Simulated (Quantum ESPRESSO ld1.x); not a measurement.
These are the eigenvalues of the occupied orbitals of an atom or ion with whole-number occupations (hartree). Method: scalar-relativistic Kohn-Sham, LDA (Slater exchange, Perdew-Wang correlation), spin-polarised, spherical densities, point nucleus; computed with ld1.x of Quantum ESPRESSO 7.5.

| orbital | eigenvalue |
|---|---|
| 1s up | -3933.88 |
| 1s down | -3933.88 |
| 2s up | -726.341 |
| 2s down | -726.341 |
| 2p up | -609.909 |
| 2p down | -609.909 |
| 3s up | -181.178 |
| 3s down | -181.178 |
| 3p up | -148.592 |
| 3p down | -148.592 |
| 3d up | -118.904 |
| 3d down | -118.904 |
| 4s up | -45.0510 |
| 4s down | -45.0509 |
| 4p up | -34.3959 |
| 4p down | -34.3958 |
| 4d up | -23.2024 |
| 4d down | -23.2023 |
| 4f up | -11.1510 |
| 4f down | -11.1509 |
| 5s up | -9.74758 |
| 5s down | -9.74729 |
| 5p up | -6.52211 |
| 5p down | -6.52180 |
| 5d up | -3.03368 |
| 5d down | -3.03321 |
| 6s up | -1.58583 |
| 6s down | -1.58472 |
| 6p up | -0.82446 |
| 6p down | -0.82311 |
| 7s up | -0.19548 |
| 7s down | -0.18561 |
| 7p up | -0.07795 |

Which element is it, and in what charge state? The configuration may be excited. Open shells, if any, are filled with parallel spins first.

Answer. Z = 89, actinium, charge 0: Ac in [Rn] 7s2 7p1. The list shows which subshells hold electrons but not how many an open one holds; the 1s level, -3933.9 hartree, gives Z - s = 88.7 by -(Z - s)^2/2, which with screening and relativity narrows Z to a few neighbours, and the depths of the outer levels then fix element, charge and occupations together.

Timing: the run behind this needed 1 s of wall time on one thread of Intel Xeon at 2.6 GHz. The host was shared with other jobs.
